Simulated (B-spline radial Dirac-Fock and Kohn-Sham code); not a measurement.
X-ray scattering factor of Bh²⁺

System: bohrium as Bh²⁺ in the configuration [Rn] 5f14 6d4 7s1 (predicted ground configuration).

Model: Dirac-Fock orbitals of the configuration average with a finite nucleus. Program: a radial finite-basis atomic code. f₀ is the Fourier transform of the spherical electron density, S the Waller-Hartree incoherent function, and s = sin θ/λ. The electron scattering factor follows from the Mott-Bethe formula f_e = 0.023934 Å⁻¹·(Z − f₀)/s².

```
s (Å⁻¹)       f₀       S  f_e (Å)
      0  105.000   0.000        –
   0.05  103.892   1.257   29.754
    0.1  100.864   4.219   14.686
   0.15   96.597   7.603   11.066
    0.2   91.770  10.875    9.113
   0.25   86.840  13.974    7.720
    0.3   82.043  16.883    6.637
   0.35   77.486  19.608    5.766
    0.4   73.216  22.186    5.054
   0.45   69.252  24.647    4.461
    0.5   65.600  26.997    3.963
    0.6   59.189  31.355    3.179
    0.7   53.833  35.323    2.597
    0.8   49.346  39.002    2.156
    0.9   45.557  42.427    1.816
      1   42.321  45.602    1.548
    1.1   39.518  48.555    1.335
    1.2   37.049  51.325    1.163
    1.4   32.811  56.358    0.906
    1.6   29.173  60.639    0.728
    1.8   25.943  64.150    0.599
      2   23.085  67.057    0.502
    2.5   17.699  72.919    0.342
      3   14.578  77.844    0.246
    3.5   12.734  82.033    0.184
      4   11.312  85.414    0.143
      5    8.723  90.155    0.094
      6    6.742  93.320    0.067
```

f₀ starts at the number of electrons, 105, and has fallen to half at s ≈ 0.73 Å⁻¹. The sum of ⟨r²⟩ over the electrons is 61.62 bohr². For an ion f_e diverges as s goes to zero, because of the net charge.

Values without a named source are computed, but for edge energies of neutral atoms, which are taken from tables.
